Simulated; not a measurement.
Removal energies from the californium ion Cf8+, [Rn] 5f(5/2: 4, 7/2: 0), by Delta-SCF beside the eigenvalue of the level emptied. Calculated with a radial shooting solver on a logarithmic mesh with Libxc functionals: Dirac Kohn-Sham, relativistic LDA (MacDonald-Vosko exchange, VWN5 correlation), spin-unpolarised, spherical densities, finite nucleus; Fermi nuclear charge, rms radius of each element as measured or else 0.836 A^(1/3) + 0.57 fm. Sub-shells are occupied by j as written (lower j first in brackets).

removed from	final configuration	Delta-SCF (eV)	-eigenvalue (eV)
6p3/2	[Hg] 5f(5/2: 4, 7/2: 0) 6p(1/2: 2, 3/2: 3)	132.37	124.70
5f5/2	[Rn] 5f(5/2: 3, 7/2: 0)	136.20	125.60
6p1/2	[Hg] 5f(5/2: 4, 7/2: 0) 6p(1/2: 1, 3/2: 4)	152.35	143.90
6s1/2	[Xe] 4f14 5d10 5f(5/2: 4, 7/2: 0) 6s1 6p6	177.91	168.98

Cost: 5 timed runs behind this took 0.43 to 0.56 s of wall time each (median 0.48 s), on one thread (processor not recorded).
